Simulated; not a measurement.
`[CH3][Sb]([NH2])[SH]` + CH₄ → `[CH3][Sb]([CH3])[SH]` + NH₃  (formal exchange of groups at the Sb–N bond)

Program: an electronic-structure code. Geometries: PBE0-D4/def2-TZVP. ΔE: electronic, gas phase. CCSD(T)/CBS is the MP2 limit (def2-TZVPP, def2-QZVPP) plus CCSD(T) − MP2 in def2-TZVPP, frozen cores. This one scheme is used for every species. Functionals use def2-TZVPP. B3LYP here is the variant with VWN-RPA as its local correlation; programs differ in this. Elements past krypton have def2 core potentials. For Sb outer-core shells are correlated without core-valence functions, which leaves a few kJ/mol of doubt a bond. One conformer a species, not always the lowest.

`[CH3][Sb]([NH2])[SH]`:

Cartesian coordinates in Å:
```
C -1.154 0.101 -1.021
Sb -0.134 0.769 0.750
N 1.752 0.434 0.110
S -0.548 -1.386 1.794
H -2.220 0.000 -0.817
H -0.753 -0.864 -1.333
H -1.003 0.834 -1.815
H 1.866 -0.153 -0.705
H 2.324 1.262 0.027
H -0.128 -0.999 3.009
```

CH₄:

Z-matrix (Å, degrees):
```
C
H 1 1.090
H 1 1.090 2 109.5
H 1 1.090 2 109.5 3 -120.0
H 1 1.090 2 109.5 3 120.0
```

`[CH3][Sb]([CH3])[SH]`:

Cartesian coordinates in Å:
```
C 0.514 -0.718 -1.443
Sb 0.902 -0.207 0.611
C -0.321 1.563 0.561
S -0.836 -1.646 1.520
H 1.031 -0.008 -2.093
H -0.557 -0.679 -1.640
H 0.885 -1.723 -1.641
H -1.293 1.330 0.126
H -0.457 1.938 1.575
H 0.176 2.326 -0.041
H -0.044 -2.176 2.464
```

NH₃:

Z-matrix (Å, degrees):
```
N
H 1 1.013
H 1 1.013 2 107.1
H 1 1.013 2 107.1 3 -114.5
```

```json
{"level": "PBE-D4", "ΔE (kcal/mol)": "3.9", "difference from CCSD(T)/CBS": "0.9"}
{"level": "r2SCAN-D4", "ΔE (kcal/mol)": "4.4", "difference from CCSD(T)/CBS": "1.4"}
{"level": "PBE0-D4", "ΔE (kcal/mol)": "3.2", "difference from CCSD(T)/CBS": "0.2"}
{"level": "B3LYP-D4", "ΔE (kcal/mol)": "4.5", "difference from CCSD(T)/CBS": "1.5"}
{"level": "ωB97X-V", "ΔE (kcal/mol)": "4.2", "difference from CCSD(T)/CBS": "1.2"}
{"level": "ωB97M-V", "ΔE (kcal/mol)": "3.8", "difference from CCSD(T)/CBS": "0.8"}
{"level": "B2PLYP", "ΔE (kcal/mol)": "4.4", "difference from CCSD(T)/CBS": "1.4"}
{"level": "PBE", "ΔE (kcal/mol)": "4.1", "difference from CCSD(T)/CBS": "1.1"}
{"level": "r2SCAN", "ΔE (kcal/mol)": "4.4", "difference from CCSD(T)/CBS": "1.4"}
{"level": "HF/def2-TZVPP", "ΔE (kcal/mol)": "4.3", "difference from CCSD(T)/CBS": "1.3"}
{"level": "MP2/def2-TZVPP", "ΔE (kcal/mol)": "2.7", "difference from CCSD(T)/CBS": "-0.3"}
{"level": "CCSD(T)/def2-TZVPP", "ΔE (kcal/mol)": "2.8", "difference from CCSD(T)/CBS": "-0.2"}
{"level": "HF/def2-QZVPP", "ΔE (kcal/mol)": "4.6", "difference from CCSD(T)/CBS": "1.6"}
{"level": "SCS-MP2/def2-QZVPP", "ΔE (kcal/mol)": "3.5", "difference from CCSD(T)/CBS": "0.5"}
{"level": "HF/CBS(def2)", "ΔE (kcal/mol)": "4.6", "difference from CCSD(T)/CBS": "1.6"}
{"level": "CCSD/CBS(def2)", "ΔE (kcal/mol)": "3.0", "difference from CCSD(T)/CBS": "0.0"}
{"level": "CCSD(T)/CBS", "ΔE (kcal/mol)": "3.0", "difference from CCSD(T)/CBS": "0"}
```

Largest T1 diagnostic among the species: 0.013.

In def2-TZVPP, CCSD(T) changes the Hartree–Fock value by −1.5 kcal/mol (the triples alone add +0.0 kcal/mol) and MP2 changes it by −1.6 kcal/mol. From PBE to PBE0 (25 % exact exchange), in def2-TZVPP and without D4, ΔE moves by −0.7 kcal/mol.

CCSD(T)/CBS has its own doubt, a few kJ/mol and more with outer-core shells, so smaller differences from it don't rank the levels.

Wall times of runs on species here (4 to 11 atoms): B97M-V/def2-TZVPP single point (2 runs), 1 to 1.2 s each on 2 threads; PBE-D4/def2-TZVPP single point (4 runs), 0.3 to 2.7 s each on 2 to 4 threads; r2SCAN-D4/def2-TZVPP single point (4 runs), 0.6 to 6 s each on 2 to 4 threads; wB97M-V/def2-TZVPP single point (4 runs), 0.9 to 14 s each on 2 to 4 threads; PBE0-D4/def2-TZVP relaxation (4 runs), 0.85 to 34 s each on 2 to 4 threads; CCSD(T)/def2-TZVPP single point (4 runs), 0.55 s to 3.7 min each on 2 to 4 threads. They ran on various AMD EPYC and Arm Neoverse processors (where recorded). Some hosts were shared, and the program was a development build.
